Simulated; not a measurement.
A set of 12 reactions (ligand exchange), with CCSD(T)/CBS values in kJ/mol:

| reaction | ΔE |
| --- | --- |
| `OB(Cl)CCl` + HCl → `OB(Cl)Cl` + `CCl` | -62.3 |
| `[F][Sn]([F])([Br])[Br]` + H–F → `[F][Sn]([F])([F])[Br]` + HBr | 59.6 |
| `CBI` + `OC=[Se]` → `CBOC=[Se]` + HI | -45.2 |
| `[SiH3]C#CS[SiH3]` + `N[SiH](N)N` → `N[SiH](N)N[SiH3]` + `C#CS[SiH3]` | -13.0 |
| `O=C[SiH2][SiH2][AlH2]` + `NC(O)=S` → `NC(=S)[O][AlH2]` + `O=C[SiH2][SiH3]` | -94.7 |
| `C#[C][Zr]([OH])([OH])[F]` + H–F → `[OH][Zr]([OH])([F])[F]` + `C#C` | -142.2 |
| `[CH3][InH]/[CH]=C\F` + CH₃OH → `C[O][InH][CH3]` + `C=CF` | -40.2 |
| `[CH3][Hf]([Cl])([Cl])[Cl]` + `C[SeH]` → `C[Se][Hf]([Cl])([Cl])[Cl]` + CH₄ | -142.3 |
| `O[SiH](O)O[SiH](O)F` + HCl → `O[SiH](O)O[SiH](O)Cl` + H–F | 48.2 |
| `CBC(C)Cl` + CH₃OH → `CBOC` + `CCCl` | -143.0 |
| `[BH2][GeH2][Cl]` + HBr → `[Cl][GeH2][Br]` + BH₃ | -81.2 |
| `C[SiH]([AlH2])N[SiH3]` + H₂Se → `[AlH2][SeH]` + `C[SiH2]N[SiH3]` | -125.0 |

Computed with an electronic-structure code on PBE0-D4/def2-TZVP structures; ΔE is electronic, products minus reactants. CCSD(T)/CBS adds triple-zeta CCSD(T) − MP2 to the extrapolated MP2 energy (def2 sets, frozen cores). This one scheme is used for every species. DFT in def2-TZVPP. B3LYP here is the variant with VWN-RPA as its local correlation; programs differ in this. Elements past krypton have def2 core potentials. For Br, Ge, Hf, I, In, Se, Sn, Zr outer-core shells are correlated without core-valence functions, which leaves a few kJ/mol of doubt a bond. Scalar relativity is left out up to krypton. Each species was taken in one conformer, which may not be the lowest. Close contacts that the SMILES don't draw, and that count in the energies: Cl···B 2.30 Å in `CBC(C)Cl`; H···Al 2.00 Å in `C[SiH]([AlH2])N[SiH3]`.

Give the mean, mean absolute and largest difference (level minus CCSD(T)/CBS, kJ/mol) for: PBE-D4, r2SCAN-D4, PBE0-D4, B3LYP-D4, ωB97X-V, B2PLYP, PBE, PBE0, B3LYP, SCS-MP2/def2-TZVPP, CCSD(T)/def2-TZVPP, SCS-MP2/def2-QZVPP, MP2/CBS(def2), CCSD/CBS(def2). (Best estimate.)

The calculation gave: 
| level | mean | mean absolute | largest |
| --- | --- | --- | --- |
| PBE-D4 | 4.6 | 7.9 | 23.7 |
| r2SCAN-D4 | -0.3 | 4.5 | -10.8 |
| PBE0-D4 | 3.8 | 5.8 | 19.2 |
| B3LYP-D4 | -2.5 | 4.3 | -9.5 |
| ωB97X-V | -1.5 | 5.3 | -14.4 |
| B2PLYP | -3.4 | 5.9 | -9.5 |
| PBE | 4.4 | 8.7 | 24.4 |
| PBE0 | 3.6 | 6.3 | 19.7 |
| B3LYP | -2.8 | 7.9 | -14.9 |
| SCS-MP2/def2-TZVPP | -3.0 | 4.9 | -9.6 |
| CCSD(T)/def2-TZVPP | 0.5 | 2.4 | -6.2 |
| SCS-MP2/def2-QZVPP | -3.5 | 4.5 | -10.8 |
| MP2/CBS(def2) | -2.2 | 6.0 | -12.7 |
| CCSD/CBS(def2) | -0.6 | 2.3 | 6.8 |

The largest T1 diagnostic in the set is 0.017, for `C#[C][Zr]([OH])([OH])[F]` (customary mark 0.02).

CCSD(T)/CBS is a level of theory with its own doubt, and the functionals carry their triple-zeta basis error, so these figures describe this set and don't rank the functionals.

Wall-clock times of runs on species here (2 to 15 atoms): PBE-D4/def2-TZVPP single point (43 runs), 0.2 to 33 s each on 2 to 4 threads, plus one NVIDIA H100 GPU for 3 of the runs; B3LYP-D4/def2-TZVPP single point (43 runs), 0.25 s to 2.8 min each on 2 to 4 threads, plus one NVIDIA H100 GPU for 3 of the runs; wB97X-V/def2-TZVPP single point (43 runs), 0.4 s to 2.6 min each on 2 to 4 threads, plus one NVIDIA H100 GPU for 3 of the runs; CCSD(T)/def2-QZVPP single point (11 runs), 0.75 to 87 s each on 2 threads, plus one NVIDIA H100 GPU for one of the runs; PBE0-D4/def2-TZVP relaxation (43 runs), 0.65 s to 4.8 min each on 2 to 4 threads, plus one NVIDIA H100 GPU for 4 of the runs; PBE0-D4/def2-TZVP vibrational analysis (33 runs), 1.2 s to 3.5 min each on 2 to 4 threads. They ran on various AMD EPYC, Arm Neoverse and Intel Xeon processors (where recorded). Some hosts and some GPUs were shared, so the times are rough. The program was a development build.
